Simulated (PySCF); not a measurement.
# Finite-field polarisability of Pb(2+) (lead, charge +2)

[Xe] 4f14 5d10 6s2, closed-shell 1S. Calculation: PySCF 2.14, in aug-cc-pVQZ-PP with one added diffuse shell each of s, p, d, f, g type with ECP60MDF (8s8p6d4f3g, 117 functions); scalar relativity through the core potential. Frozen: 5s2 5p6 5d10. Energy changes in a uniform field (μhartree):

| axis | F (au) | HF | MP2 | CCSD | CCSD(T) |
| --- | --- | --- | --- | --- | --- |
| x | 0.0036 | -100.946 | -99.274 | -98.190 | -98.190 |
| x | 0.0072 | -403.815 | -397.132 | -392.797 | -392.797 |

(1) Derive α along x at CCSD(T) from the two fields.

(2) And the mean polarisability at each level?

The same two fields give the second hyperpolarisability, to two digits from the fit; its basis error is larger: HF 390, MP2 410, CCSD 450, CCSD(T) 450 au.

Answers

(1) With ΔE = −αF²/2 − γF⁴/24, α = −(16 ΔE(F) − ΔE(2F))/(6F²) = 15.15 bohr³.

(2) HF 15.58, MP2 15.32, CCSD 15.15, CCSD(T) 15.15 bohr³.
